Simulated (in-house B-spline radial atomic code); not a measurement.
Ionisation energies along the 68-electron series, configuration [Xe] 4f14, as differences of self-consistent energies. NIST's values go from ground level to ground level; the uncertainty of those that are theory runs from under 0.1 % in few-electron ions to several per cent in heavy many-electron ones. Computed with a B-spline radial code for spherical atoms: non-relativistic Hartree-Fock, average of the configuration, point nuclei.

For ions that NIST doesn't list, the configuration is carried over from the isoelectronic series.

This level leaves out relativity, spin-orbit splitting included, which matters for heavy ions.

```csv
ion,configuration after,ionisation energy (eV),IE/(q+1)² (eV),-ε less Coulomb ΔSCF (eV)
Ds42+,[Kr] 4d10 4f14 5s2 5p5,1667.4,0.90179,0.55064
Rg43+,[Kr] 4d10 4f14 5s2 5p5,1731.2,0.89423,0.55082
Cn44+,[Kr] 4d10 4f14 5s2 5p5,1796.2,0.887,0.55103
Fl46+,[Kr] 4d10 4f14 5s2 5p5,?,?,?
Mc47+,[Kr] 4d10 4f14 5s2 5p5,1997.6,0.86702,0.55178
Lv48+,[Kr] 4d10 4f14 5s2 5p5,2067.0,0.86088,0.55207
Ts49+,[Kr] 4d10 4f14 5s2 5p5,?,?,?
Og50+,[Kr] 4d10 4f14 5s2 5p5,2209.0,0.84929,0.55268
```

Question: Fill in the row of Fl46+.

Answer: ionisation energy (eV): 1929.4; IE/(q+1)² (eV): 0.87341; -ε less Coulomb ΔSCF (eV): 0.55151.

Question: Fill in the row of Ts49+.

Answer: ionisation energy (eV): 2137.4; IE/(q+1)² (eV): 0.85497; -ε less Coulomb ΔSCF (eV): 0.55237.

Timing: 16 timed runs behind this took 0.06 to 0.11 s of wall time each (median 0.1 s), on one thread (processor not recorded).
